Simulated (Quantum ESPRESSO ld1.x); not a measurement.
The numbers below are computed, except where a source is named.
All-electron atom: Am IV in [Rn] 5f5.5 7s0.5 (fractional occupations, a model configuration). Code: ld1.x of Quantum ESPRESSO 7.5. Model: scalar-relativistic Kohn-Sham, PBEsol, spin-unpolarised, spherical densities, point nucleus.

Radial electron density D(r) = 4 pi r^2 rho(r):

```
   r/bohr * D(r) (the largest magnitude, 188, reaches the edge; | marks zero)
 0.002142 |                  *
 0.002514 |                     *
 0.002927 |                        *
 0.003435 |                           *
 0.003998 |                               *
 0.004655 |                                  *
 0.005462 |                                    *
 0.006359 |                                      *
 0.007462 |                                       *
 0.008687 |                                       *
  0.01019 |                                      *
  0.01187 |                                     *
  0.01393 |                                   *
  0.01621 |                                  *
  0.01903 |                                   *
  0.02215 |                                      *
  0.02599 |                                           *
  0.03026 |                                                *
  0.03523 |                                                     *
  0.04134 |                                                      *
  0.04813 |                                                    *
  0.05648 |                                               *
  0.06575 |                                           *
  0.07716 |                                           *
  0.08983 |                                               *
   0.1054 |                                                    *
   0.1227 |                                                   *
    0.144 |                                             *
   0.1676 |                                    *
   0.1952 |                                *
    0.229 |                                  *
   0.2666 |                                      *
   0.3129 |                                    *
   0.3643 |                            *
   0.4275 |                   *
   0.4976 |             *
    0.584 |            *
   0.6799 |           *
   0.7978 |         *
   0.9288 |       *
     1.09 |     *
    1.269 |   *
    1.477 |  *
    1.733 | *
    2.018 |*
    2.368 |*
    2.757 *
    3.235 *
    3.766 *
     4.42 *
    5.146 *
    6.038 *
     7.03 *
```

D(r) has 4 maxima, at r = 0.00802, 0.0404, 0.113, 0.278 bohr, and minima at 0.0163, 0.0712, 0.198 bohr, inside which lie 1.82, 10.78, 30.09 electrons.

Run time: the run behind this needed 1.8 s (wall time) on one thread (processor not recorded).
